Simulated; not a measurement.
Reaction (substitution at a C–Al bond): `[CH3][AlH][C]#N` + `OBO` → `N#COBO` + `[CH3][AlH2]`

Gas-phase electronic energies from the program, PBE0-D4/def2-TZVP geometries. CCSD(T)/CBS adds triple-zeta CCSD(T) − MP2 to the extrapolated MP2 energy (def2 sets, frozen cores). This one scheme is used for every species. Functionals use def2-TZVPP. One conformer a species, not always the lowest.

`[CH3][AlH][C]#N`:

```xyz
8

C     1.109    0.624   -0.223
Al   -0.640   -0.170   -0.458
C    -1.455   -1.067    1.063
N    -1.926   -1.596    1.975
H     1.831    0.176   -0.914
H     1.084    1.693   -0.453
H     1.491    0.503    0.793
H    -1.494   -0.163   -1.783
```

`OBO`:

```xyz
6

O     0.186    0.558    0.922
B    -0.252   -0.225   -0.106
O     0.458   -0.265   -1.257
H    -0.382    0.520    1.693
H    -1.249   -0.884   -0.027
H     1.239    0.296   -1.225
```

`N#COBO`:

Cartesian coordinates in Å:
```
N 1.670 -2.221 -0.636
C 0.940 -1.331 -0.708
O 0.124 -0.351 -0.848
B -0.290 0.416 0.244
O -1.139 1.399 -0.071
H 0.116 0.165 1.336
H -1.421 1.923 0.682
```

`[CH3][AlH2]`:

Z-matrix (Å, degrees):
```
C
Al 1 1.950
H 1 1.093 2 112.5
H 1 1.093 2 112.6 3 123.1
H 1 1.097 2 109.5 3 -118.4
H 2 1.590 1 120.6 3 29.8
H 2 1.590 1 120.6 3 -151.5
```

| species | ωB97M-V energy (Eh) |
| --- | --- |
| `[CH3][AlH][C]#N` | -375.78774 |
| `OBO` | -177.22515 |
| `N#COBO` | -269.45237 |
| `[CH3][AlH2]` | -283.49289 |

(1) Work out ΔE.

Largest T1 diagnostic among the species: 0.015.

Results:

(1) ΔE = (-269.45237) + (-283.49289) − (-375.78774) − (-177.22515) = 0.06763 Eh = +42.4 kcal/mol. CCSD(T)/CBS gives +44.5 kcal/mol.

In def2-TZVPP, CCSD(T) changes the Hartree–Fock value by +1.8 kcal/mol (the triples alone add −0.1 kcal/mol) and MP2 changes it by +3.0 kcal/mol. From PBE to PBE0 (25 % exact exchange), in def2-TZVPP and without D4, ΔE moves by +1.1 kcal/mol.

Wall-clock times of runs on species here (6 to 8 atoms): PBE0-D4/def2-TZVPP single point (4 runs), 1.2 to 4.9 s each on 2 threads; wB97M-V/def2-TZVPP single point (4 runs), 3.9 to 10 s each on 2 threads; CCSD(T)/def2-TZVPP single point (4 runs), 3.4 to 66 s each on 2 threads, plus one NVIDIA H100 GPU for one of the runs; PBE0-D4/def2-TZVP vibrational analysis (3 runs), 36 to 87 s each on 2 threads. They ran on AMD EPYC 7R13 or Arm Neoverse V1 (where recorded). Some hosts and some GPUs were shared with other jobs. The program was a development build.
